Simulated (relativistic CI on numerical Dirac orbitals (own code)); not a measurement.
# Calculated levels, Th XXXIV

These numbers are calculated, not measured: Dirac-Coulomb-Breit CI, KLI orbitals optimised for each configuration, model QED, unscaled Slater integrals (own radial code, finite nucleus).

Configuration list (outside the closed core [Ar] 3d10): 4s2.4p6.4d10.4f11, 4s2.4p6.4d10.4f10.5s, 4s2.4p6.4d9.4f12, 4s2.4p6.4d10.4f9.5s2, 4s2.4p6.4d10.4f10.5p, 4s2.4p6.4d8.4f13, 4s2.4p6.4d10.4f9.5s.5p, 4s2.4p5.4d10.4f12, 4s2.4p6.4d10.4f10.5d, 4s2.4p6.4d10.4f9.5p2, 4s2.4p6.4d9.4f11.5s, 4s2.4p6.4d9.4f10.5s2, 4s.4p6.4d10.4f12, 4s2.4p4.4d10.4f13, 4s2.4p6.4d10.4f10.6s, 4s2.4p5.4d9.4f13, 4p6.4d10.4f13, 4s.4p6.4d9.4f13, 4s.4p6.4d10.4f11.5s, 4s.4p5.4d10.4f13. Levels of other configurations are missing.

```tsv
No.	Configuration	Term	J	E (cm⁻¹)	%	Next component (%)	Landé g
41	4s2.4p6.4d10.4f11	2F°	7/2	388452	88	9 2G°	1.123
42	4f10(5I).5s	6I	17/2	1452381	68	27 4K	1.246
43	4f10(5I).5s	4I	15/2	1471828	43	20 6I	1.147
44	4f10(3G).5s	4G	11/2	1503527	46	27 6F	1.275
45	4f10(3P).5s	4P	5/2	1515617	27	24 4D	1.412
46	4f10(3G).5s	2G	9/2	1515627	28	18 4G	1.096
47	4f10(1D).5s	2D	3/2	1521929	32	19 4D	1.017
48	4f10(3H).5s	4H	13/2	1522654	39	29 6I	1.218
49	4f10(5I).5s	6I	15/2	1529860	65	19 4I	1.198
50	4f10(3H).5s	2H	11/2	1535509	24	21 6I	1.089
51	4f10(3F).5s	4F	9/2	1540291	47	32 6F	1.318
52	4f10(5I).5s	4I	13/2	1542172	43	25 6I	1.120
53	4s2.4p6.4d10.4f10.5s	4F	7/2	1549691	19	19 2F	0.985
54	4f10(3F).5s	4F	9/2	1550885	34	24 2G	1.203
55	4f10(3F).5s	2F	7/2	1555910	23	20 4F	1.039
56	4f10(3K).5s	4K	17/2	1560589	29	26 6I	1.147
57	4f10(5S).5s	6S	5/2	1570582	35	16 2D	1.575
58	4f10(5I).5s	4I	15/2	1570940	28	25 2L	1.042
59	4f10(5F).5s	6F	11/2	1572004	40	14 6I	1.226
60	4f10(5G).5s	6G	13/2	1576045	48	22 4I	1.255
61	4f10(5I).5s	6I	9/2	1578476	28	20 4F	1.024
62	4f10(5F).5s	6F	7/2	1580335	31	16 4G	1.132
63	4f10(1D).5s	2D	3/2	1581345	25	16 4D	1.064
64	4f10(3G).5s	4G	9/2	1582017	22	17 6F	1.156
65	4f10(3D).5s	4D	1/2	1586330	50	38 6F	-0.061
66	4f10(3L).5s	4L	19/2	1587973	82	16 4M	1.136
67	4f10(5G).5s	6G	11/2	1589733	43	23 4I	1.184
68	4f10(5F).5s	4F	7/2	1591182	36	19 4D	1.178
69	4f10(3F).5s	4F	5/2	1595069	43	23 2D	1.168
70	4f10(5G).5s	4G	11/2	1595559	42	20 6I	1.237
71	4f10(3D).5s	2D	3/2	1596714	32	20 4F	1.036
72	4f10(5F).5s	4F	5/2	1597311	24	20 2F	1.182
73	4f10(3L).5s	2L	17/2	1599118	52	27 4L	1.041
74	4f10(3F).5s	4F	3/2	1600825	35	28 4S	1.017
75	4f10(3I).5s	4I	15/2	1603550	42	23 4K	1.108
76	4f10(3K).5s	4K	13/2	1606626	30	21 4I	0.986
77	4f10(5F).5s	4F	9/2	1608211	38	17 4G	1.225
78	4f10(3M).5s	4M	21/2	1608370	90	10 2N	1.128
79	4f10(5D).5s	6D	9/2	1614431	24	17 4G	1.178
80	4f10(3F).5s	4F	7/2	1615531	20	17 4D	1.118
81	4f10(3F).5s	4F	7/2	1617079	24	18 4G	1.107
82	4f10(5G).5s	6G	5/2	1617193	25	19 2F	0.933
83	4f10(3M).5s	2M	19/2	1619800	55	31 4M	1.042
84	4f10(3K).5s	4K	11/2	1624180	30	22 4I	0.945
85	4f10(3H).5s	4H	13/2	1625433	34	21 2K	1.101
86	4f10(3I).5s	4I	9/2	1632445	30	24 2H	0.922
87	4f10(5D).5s	6D	7/2	1633448	30	27 4D	1.334
88	4f10(1H).5s	2H	11/2	1633695	29	21 2I	1.051
89	4f10(3H).5s	4H	13/2	1634429	33	23 2I	1.150
90	4f10(3P).5s	4P	1/2	1634598	53	26 6D	2.514
91	4f10(3H).5s	2H	11/2	1641697	24	24 4H	1.089
92	4f10(5D).5s	6D	5/2	1642266	21	18 2D	1.244
93	4f10(1L).5s	2L	17/2	1643099	50	23 4K	1.078
94	4f10(1I).5s	2I	13/2	1644763	28	28 4I	1.114
95	4f10(1G).5s	2G	7/2	1645318	36	35 4H	0.857
96	4f10(1L).5s	2L	15/2	1645555	47	21 4L	0.968
97	4f10(1G).5s	2G	9/2	1646984	34	23 4F	1.085
98	4f10(3P).5s	4P	5/2	1648582	20	19 4D	1.224
99	4f10(3I).5s	4I	11/2	1648825	32	29 2I	0.978
100	4f10(5D).5s	6D	3/2	1649163	19	18 4F	1.137
101	4f10(1K).5s	2K	15/2	1654080	46	22 4K	1.094
102	4f10(3G).5s	4G	11/2	1654914	32	23 4I	1.152
103	4f10(3P).5s	4P	3/2	1656467	40	19 6F	1.473
104	4f10(3G).5s	4G	9/2	1657056	24	22 6I	1.068
105	4f10(1K).5s	2K	13/2	1658223	54	21 4K	0.976
106	4f10(3F).5s	4F	5/2	1661545	30	25 4G	0.968
107	4f10(3F).5s	4F	3/2	1662584	57	18 6G	0.491
108	4f10(1G).5s	2G	9/2	1665781	28	17 6F	1.134
109	4f10(3P).5s	2P	1/2	1665948	53	17 6F	0.567
110	4f10(3G).5s	2G	7/2	1666258	28	22 4F	1.082
```

Energies count from the lowest computed level; ° marks odd parity. Percentages are summed over parent terms; the parents shown are those of the largest component, closed shells are left out there.

The mean weight of the leading LS term, summed over parents, in these 70 levels is 38 %, and that of the leading jj configuration (from the same eigenvectors) 77 %, so jj coupling describes them better and the LS labels are nominal.

At this charge energies of transitions that change n are usually good to better than 1 %, and those within a shell (Δn = 0) to a few per cent. Terms inside the open d or f shell come out 10 to 20 % too wide with unscaled integrals.

LS names give the leading component of a level, which can be under half, so a name can repeat, a term be missing and a line seem to break the LS rules.

Timing: the calculation behind this needed 15 s of wall time on one thread (processor not recorded).
